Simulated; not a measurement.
Consider the ligand exchange at a B–N bond: `BN(B)CC=C` + `OC(F)Cl` → `BOC(F)Cl` + `BNCC=C`.

Program: an electronic-structure code. Geometries: PBE0-D4/def2-TZVP. ΔE: electronic, gas phase. CCSD(T)/CBS is the MP2 limit (def2-TZVPP, def2-QZVPP) plus CCSD(T) − MP2 in def2-TZVPP, frozen cores. DFT in def2-TZVPP. One conformer a species, not always the lowest.

CCSD(T)/CBS gives -6.1 kcal/mol.

Q: Another level gave -6.3 kcal/mol. Which?
A. r2SCANh/def2-TZVPP
B. BLYP/def2-TZVPP
C. revPBE-D4/def2-TZVPP
D. revPBE/def2-TZVPP

A: A. r2SCANh -6.3, revPBE -8.2, revPBE-D4 -5.4, BLYP -9.3 kcal/mol.

Largest T1 diagnostic among the species: 0.013.

Leaving LDA and LC-ωPBE aside and taking each functional with its dispersion term where it has one, the values, not all of them listed here, spread over 2.2 kcal/mol, from B2PLYP to revPBE-D4. LDA lies +1.2 kcal/mol from PBE without D4. The D4 term adds +1.7 kcal/mol with B3LYP and +0.9 kcal/mol with PBE0; it sums over pairs of atoms, weighted by their polarisabilities, and B3LYP, whose exchange is more repulsive, gets the larger term. In def2-TZVPP, CCSD(T) changes the Hartree–Fock value by +1.6 kcal/mol (the triples alone add +0.2 kcal/mol) and MP2 changes it by +2.6 kcal/mol.

B3LYP here is the variant with VWN-RPA as its local correlation; programs differ in this.

CCSD(T)/CBS has its own doubt, a few kJ/mol and more with outer-core shells, so smaller differences from it don't rank the levels.

Wall-clock times of runs on species here (6 to 15 atoms): revPBE-D4/def2-TZVPP single point (4 runs), 1.2 to 2.9 s each; PBE-D4/def2-TZVPP single point (4 runs), 1.5 to 3.5 s each; PBE0-D4/def2-TZVP relaxation (4 runs), 13 to 54 s each; CCSD(T)/def2-TZVPP single point (4 runs), 29 s to 12 min each. They ran on 2 to 4 threads of Arm Neoverse V1 or Arm Neoverse V2 (where recorded). Some hosts were shared with other jobs. The program was a development build.
